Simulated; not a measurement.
Results of a calculation; reference values are marked as such.
Ru, configuration [Kr] 4d7 5s1.

Code: a radial shooting solver on a logarithmic mesh with Libxc functionals. Model: scalar-relativistic Kohn-Sham, r2SCAN, spin-polarised, spherical densities, finite nucleus; open shells are filled with parallel spins first (spin-orbit coupling, left out, can overturn this in heavy ions); meta-GGA in the generalised Kohn-Sham scheme; Fermi nuclear charge, rms radius 4.4809 fm.

Energy parts (hartree):
part                        energy
total                  -4531.39370
kinetic                 4685.94700
electron-nucleus      -10931.25348
Hartree                 1847.85511
exchange-correlation    -133.94233

Orbitals (lengths in bohr, moments of r in powers of bohr; r(90%) holds 90 % of the orbital's charge):
orbital  occ.  eigenvalue (hartree)  r(90%)
1s up       1             -807.8550  0.0599
1s down     1             -807.8549  0.0599
2s up       1             -116.6284   0.225
2s down     1             -116.6076   0.225
2p up       3             -104.3522   0.207
2p down     3             -104.3370   0.207
3s up       1             -20.73498   0.592
3s down     1             -20.72881   0.592
3p up       3             -16.66580   0.606
3p down     3             -16.65744   0.606
3d up       5             -10.13908   0.611
3d down     5             -10.12254   0.610
4s up       1              -2.91665    1.49
4s down     1              -2.82852    1.48
4p up       3              -1.79114    1.68
4p down     3              -1.69525    1.67
4d up       5              -0.23086    2.75
4d down     2              -0.12706    2.88
5s up       1              -0.18481    4.87
5s down     0              -0.10130    5.64

The highest occupied level is 4d down at -3.457 eV. For comparison, the ionisation energy in NIST's Atomic Spectra Database is 7.361 eV (measured). In exact Kohn-Sham theory the highest level is minus the ionisation energy, but local and semilocal functionals leave it too shallow, through self-interaction and a potential that decays too fast; potentials with the right tail come closer. Spin moment in Bohr magnetons: 4. The density falls to 0.001 e/bohr^3 at r = 4.46 bohr.

Timing: the run behind this took 0.29 s (wall time) on one thread (processor not recorded).
